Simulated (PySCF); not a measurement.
A series of related compounds

GIAO PBE0/pcSseg-1 with x2c-TZVPall-2c (s decontracted) on the heavy atoms, X2C, PBE0-D3(BJ)/def2-SVP geometries, gas phase, PySCF. M is the heaviest atom of each compound, L the lightest kind of atom bonded to it; the spin change is spin–orbit less spin-free X2C; one conformer each, equivalent atoms averaged; a dash stands where the basis or a missing run makes a value unusable.

Known, with spin–orbit coupling:
```
      compound   M  σ(M), ppm  δ(M), ppm (reference)  L  σ(L), ppm  spin change at L, ppm  size of Vzz(M), au
Pd(PH3)2(C3H6)  Pd       1919      -3761 (PdCl6(2-))  C      126.6                   +2.1                1.58
```

Fill in the table for: Pd(PH3)2(C2H4); Pd(PH3)2(C2H2).

Answers


| compound | M | σ(M), ppm | δ(M), ppm (reference) | L | σ(L), ppm | spin change at L, ppm | size of Vzz(M), au |
| --- | --- | --- | --- | --- | --- | --- | --- |
| Pd(PH3)2(C2H4) | Pd | 1933 | -3774 (PdCl6(2-)) | C | 128.7 | +2.2 | 1.54 |
| Pd(PH3)2(C2H2) | Pd | 1625 | -3467 (PdCl6(2-)) | C | 82.8 | +5.8 | 1.01 |

Time and hardware: 6 timed runs behind this (inputs of 13 to 18 atoms) took 66 s to 6.7 min of wall time each (median 2.9 min), on one thread of Arm Neoverse V1 or Arm Neoverse V2. The hosts were shared with other jobs, which can slow a run.
